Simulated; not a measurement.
`C[CH2][In]([F])[SH]` and `[F][In]([SH])[SH]` differ in one atom or group.

PBE0-D4/def2-TZVP geometries, multiplicity 1. Each molecule was computed in one conformer, which needn't be the lowest.

Elements past krypton have def2 core potentials.

```csv
property,`C[CH2][In]([F])[SH]`
zero-point energy (PBE0-D4/def2-TZVP) / kJ/mol,198.6
LUMO energy (PBE/def2-TZVPP) / eV,-2.09
HOMO–LUMO gap (ωB97M-V/def2-TZVPP) / eV,10.20
HOMO–LUMO gap (PBE0/def2-TZVPP) / eV,6.40
"ideal-gas entropy at 298 K and 1 bar (rigid rotor, harmonic PBE0-D4/def2-TZVP) / J/(mol·K)",403
size of the dipole moment (PBE/def2-TZVPP) / D,4.35
```

Problem. Give the same properties after the change, and the shifts. (An estimate is asked.)

Solution. Computed: 
| property | `[F][In]([SH])[SH]` | shift |
| --- | --- | --- |
| zero-point energy (PBE0-D4/def2-TZVP) / kJ/mol | 53.0 | -145.6 |
| LUMO energy (PBE/def2-TZVPP) / eV | -2.96 | -0.87 |
| HOMO–LUMO gap (ωB97M-V/def2-TZVPP) / eV | 9.88 | -0.32 |
| HOMO–LUMO gap (PBE0/def2-TZVPP) / eV | 5.82 | -0.58 |
| ideal-gas entropy at 298 K and 1 bar (rigid rotor, harmonic PBE0-D4/def2-TZVP) / J/(mol·K) | 367 | -36 |
| size of the dipole moment (PBE/def2-TZVPP) / D | 2.13 | -2.22 |

With PBE0 the HOMO falls by 0.29 eV and the LUMO falls by 0.88 eV, so the gap narrows by about 0.59 eV. PBE moves the HOMO by -0.28 eV and ωB97M-V by -0.25 eV. The zero-point energy changes by -145.6 kJ/mol with -15 modes. Dipoles are sizes alone; their direction can turn. Modes under 60 cm⁻¹, often nearly free rotors, make the harmonic entropy too high.

Positive LUMOs are unbound, so they and the gaps depend on the basis.

Wall-clock times of runs on species here (6 to 11 atoms): PBE0-D4/def2-TZVPP single point (2 runs), 1.9 to 7 s each; B97M-V/def2-TZVPP single point (2 runs), 6 to 19 s each; wB97M-V/def2-TZVPP single point (2 runs), 7.5 to 25 s each; PBE0-D4/def2-TZVP relaxation (2 runs), 16 s to 4.1 min each; PBE0-D4/def2-TZVP vibrational analysis (2 runs), 57 s to 6.2 min each. They ran on 4 threads of Arm Neoverse V2 (where recorded). Some hosts were shared, and the program was a development build.
